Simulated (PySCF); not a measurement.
The same groups moved round the core (styrene silyl+vinyl). Gas-phase values, no solvent. One relaxed conformer stands for each flexible species; it need not be the lowest. Strings in code marks are SMILES.

The S1 excitation (TDA) from two functionals at the same geometries (B3LYP-D3(BJ)/def2-SVP), both in PySCF: PBE-D3(BJ)/def2-TZVP and B3LYP-D3(BJ)/def2-TZVP. B3LYP has the VWN-RPA correlation part, as in Gaussian. Excitations are Tamm–Dancoff values on a coarser integration grid. The basis has no diffuse functions, so Rydberg states are missing or too high.

```json
[
 {"species": "`C=CC(=C)c1cccc([SiH3])c1` (C–C–C–C torsion 171°, C–C–C–C torsion 126°)", "PBE-D3(BJ)/def2-TZVP (eV)": "4.17", "B3LYP-D3(BJ)/def2-TZVP (eV)": "4.76"},
 {"species": "`C=CC(=C)c1ccccc1[SiH3]` (C–C–C–C torsion -176°, C–C–C–C torsion -110°)", "PBE-D3(BJ)/def2-TZVP (eV)": "4.29", "B3LYP-D3(BJ)/def2-TZVP (eV)": "4.88"},
 {"species": "`C=C/C=C/c1cccc([SiH3])c1` (C–C–C–C torsion -180°, C–C–C–C torsion 1°)", "PBE-D3(BJ)/def2-TZVP (eV)": "3.86", "B3LYP-D3(BJ)/def2-TZVP (eV)": "4.27"},
 {"species": "`c1c(/C=C\\C=C)cc(cc1)[SiH3]` (C–C–C–C torsion -175°, C–C–C–C torsion -146°)", "PBE-D3(BJ)/def2-TZVP (eV)": "3.94", "B3LYP-D3(BJ)/def2-TZVP (eV)": "4.44"}
]
```

Over these rows, drawn at random from the members with no instability flagged (it was tested for open shells, ions and some series alone), PBE minus B3LYP-D3(BJ): mean -0.52 eV, from -0.59 eV to -0.42 eV.
